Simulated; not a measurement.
PBE against PBE0 for Ge2H6Si2, multiplicity 1. Each level is taken at its own relaxed geometries (where no basis is named, def2-TZVP; DFT functionals carry a dispersion term only where D3 is named).

The structure compared is the lowest at PBE0 among those that both levels reach and that pass the checks made (modes over 15 cm⁻¹, clear bonding, no singlet with degenerate open orbitals and, where defined, T1 under 0.022 for singlets or 0.03 for open shells and <S²> within 0.1 of the pure value). Its geometry at PBE0:

```xyz
10

Si     1.7393    -0.4637    -0.0839
Si    -1.0385     1.4421    -0.2980
Ge    -0.6509    -0.9346     0.1430
Ge     0.5793     0.6408    -1.8188
H      2.1296     0.0139     1.2718
H      2.6446    -1.5584    -0.5177
H     -2.3320     1.8554    -0.9000
H     -0.8749     2.0729     1.0412
H     -1.3993    -2.0985    -0.5105
H     -0.7973    -0.9697     1.6731
```
Charge 0, spin multiplicity 1.

```csv
quantity,PBE,PBE0,PBE − PBE0
"[GeH3][Si]1=[SiH][GeH2]1 (Cs) above formed Si–Ge (bonds: 1 Ge–Ge, 2 Ge–H, 4 Ge–Si, 4 H–Si) (Cs) (kcal/mol)",28.0,28.3,-0.4
"formed Ge–Si, Ge–H (bonds: 1 Ge–Ge, 2 Ge–H, 3 Ge–Si, 5 H–Si) (C1) above formed Si–Ge (bonds: 1 Ge–Ge, 2 Ge–H, 4 Ge–Si, 4 H–Si) (Cs) (kcal/mol)",5.1,6.7,-1.6
"[SiH2]=[Si]1[GeH2][GeH2]1 (Cs) above formed Si–Ge (bonds: 1 Ge–Ge, 2 Ge–H, 4 Ge–Si, 4 H–Si) (Cs) (kcal/mol)",24.2,25.8,-1.6
"lost Ge–H; formed Si–Ge, Si–Ge, Si–H (bonds: 4 Ge–H, 4 Ge–Si, 2 H–Si, 1 Si–Si) (Cs) above formed Si–Ge (bonds: 1 Ge–Ge, 2 Ge–H, 4 Ge–Si, 4 H–Si) (Cs) (kcal/mol)",11.4,12.1,-0.7
mean Ge–Ge bond (Å),2.766,2.801,-0.035
mean Ge–H bond (Å),1.546,1.534,+0.012
shortest Si–Ge bond (Å),2.377,2.361,+0.016
longest Si–Ge bond (Å),2.467,2.448,+0.019
mean Si–H bond (Å),1.498,1.487,+0.011
highest mode (cm⁻¹),2163,2231,-68
harmonic zero-point energy (kcal/mol),29.80,30.98,-1.18
```

Energy differences are electronic, without zero-point terms. The ab initio and DFT runs are restricted. Only some starts were tried; other isomers or loose complexes may lie lower. Modes are matched by rank, not by symmetry. 

PBE0 is itself an approximate functional, so these are differences between two approximations. Differences are taken before rounding.
Bonds are judged by distance (1.2 times the sum of covalent radii, 1.32 for bridging hydrogen, 1.5 where pieces are held stiffly; atoms across a flat four-ring of two O, N, S or halogen bridges, and doubly bridged s-block atoms, are not joined).
